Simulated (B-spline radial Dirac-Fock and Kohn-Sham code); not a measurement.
Np: eigenvalues, ΔSCF and the reference

System: atomic neptunium, [Rn] 5f4 6d1 7s2.

The density-functional columns are spherical, spin-unpolarised Dirac-Kohn-Sham results without Breit or QED terms: −ε is minus the orbital energy of the initial state and ΔSCF the difference of two total energies. The reference in the last column comes from multi-electron Dirac-Fock with separately optimised hole states, Breit and Lamb-shift corrections added in first order. All numbers are from a radial B-spline solver, in eV; a selection of levels is shown. The Kohn-Sham columns are given as differences from the reference. For the 1s level of heavy atoms much of the gap between ΔSCF and the reference is the Breit and QED part, -764.4 eV here; for other levels the error of the functional can be larger.

```
level  PBE −ε − DF  PBE ΔSCF − DF  LDA −ε − DF  PBE0 −ε − DF  Dirac-Fock
    K        +65.4         +850.9        -21.4        +267.9    118669.8
   L1       -169.7          -20.7       -184.0         -83.2     22438.7
   L2       -101.4          +95.4       -108.7         -30.5     21606.5
   L3       -149.0           +2.0       -152.1         -79.3     17615.4
   M1       -111.7          -67.7       -115.6         -67.3      5754.1
   M2        -88.7          -40.6        -90.5         -49.8      5378.2
   M3        -91.7          -51.0        -92.3         -55.5      4448.0
   M4        -67.5          -17.7        -67.4         -37.3      3858.1
   M5        -70.6          -23.3        -70.5         -40.5      3672.9
   N1        -66.5          -47.6        -68.4         -42.4      1514.2
   N2        -56.6          -37.6        -57.6         -35.1      1343.7
   N3        -55.3          -38.3        -56.2         -35.2      1097.8
   N4        -41.0          -23.8        -41.3         -24.8       826.0
   N5        -40.8          -24.1        -41.1         -24.9       780.9
   N6        -20.0           -2.6        -19.7          -9.3       421.5
   N7        -20.4           -3.2        -20.1          -9.7       410.1
   O1        -25.4          -16.4        -25.3         -15.3       349.3
   O2        -19.7          -11.0        -19.4         -11.2       280.5
   O3        -20.2          -12.3        -20.3         -12.0       222.4
   O4         -9.2           -2.0         -9.2          -4.1       118.6
   O5         -9.2           -2.2         -9.2          -4.2       109.9
 O6,7         -2.8           +2.5         -2.6          -3.5        6.93
   P1         -7.9           -2.8         -7.7          -4.3       57.48
   P2         -4.2           +0.6         -4.0          -1.7       35.42
   P3         -3.9           +0.5         -3.8          -1.7       25.53
 P4,5         -2.2           +0.9         -2.1          -2.8        4.50
   Q1         -1.0           +1.5         -0.9          -0.4        5.33
```

Values without a named source are computed, but for edge energies of neutral atoms, which are taken from tables.
